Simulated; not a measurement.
Reactions of H9NOSi3, SMILES `O[SiH2]N[SiH2][SiH3]`.

Program: an electronic-structure code. Geometries: PBE0-D4/def2-TZVP. ΔE: electronic, gas phase. CCSD(T)/CBS is the MP2 limit (def2-TZVPP, def2-QZVPP) plus CCSD(T) − MP2 in def2-TZVPP, frozen cores. This one scheme is used for every species. Double bonds are as drawn, so ΔE can hold a change between cis and trans. Each species was taken in one conformer, which may not be the lowest.

| reaction | CCSD/CBS(def2) (kJ/mol) |
| --- | --- |
| `O[SiH2]N[SiH2][SiH3]` + `F[Si](S)(Cl)Cl` → `O[SiH2]S[Si](F)(Cl)Cl` + `N[SiH2][SiH3]` | 3 |
| `O[SiH2]N[SiH2][SiH3]` + `OB(S)[SiH2]Cl` → `OB(S)[SiH2][SiH3]` + `O[SiH2]N[SiH2]Cl` | -31 |
| `O[SiH2]N[SiH2][SiH3]` + `O=CCO` → `O=CC(O)[SiH3]` + `O[SiH2]N[SiH3]` | 9 |
| `O[SiH2]N[SiH2][SiH3]` + `CO[SiH2]SC` → `CS[SiH2][SiH3]` + `CO[SiH2]N[SiH2]O` | -9 |
| `O[SiH2]N[SiH2][SiH3]` + `CO[SiH](C)[SiH3]` → `C[SiH]([SiH3])[SiH3]` + `CO[SiH2]N[SiH2]O` | -27 |
| `O[SiH2]N[SiH2][SiH3]` + `N[SiH]([SiH3])Cl` → `O[SiH2]N[SiH2]Cl` + `N[SiH]([SiH3])[SiH3]` | -2 |
| `O[SiH2]N[SiH2][SiH3]` + `C/N=C(\C)O` → `C/C(O)=N\[SiH3]` + `C[SiH2]N[SiH2]O` | -128 |
| `O[SiH2]N[SiH2][SiH3]` + `SB(Cl)Cl` → `[SiH3][SiH2]N[SiH2]Cl` + `OB(S)Cl` | -50 |
| `O[SiH2]N[SiH2][SiH3]` + `CB(N)[SiH2]Cl` → `CB(N)[SiH2][SiH3]` + `O[SiH2]N[SiH2]Cl` | -25 |
| `O[SiH2]N[SiH2][SiH3]` + `CC(O)O` → `CC(O)O[SiH3]` + `O[SiH2]N[SiH3]` | -81 |

Give the CCSD(T)/CBS values in the same order. (Estimate.)

The program gave: 2, -31, 9, -9, -28, -2, -125, -48, -26, -77 kJ/mol.

Largest T1 diagnostic: 0.015, for `O=CC(O)[SiH3]`.

Wall-clock times of runs on species here (5 to 15 atoms): PBE0-D4/def2-TZVPP single point (27 runs), 1.4 to 12 s each on 2 to 4 threads, plus one NVIDIA H100 GPU for 6 of the runs; PBE0-D4/def2-TZVP vibrational analysis (11 runs), 34 s to 6.3 min each on 2 to 4 threads, plus one NVIDIA H100 GPU for one of the runs. They ran on various AMD EPYC, Arm Neoverse and Intel Xeon processors (where recorded). Some hosts and some GPUs were shared, and the program was a development build.
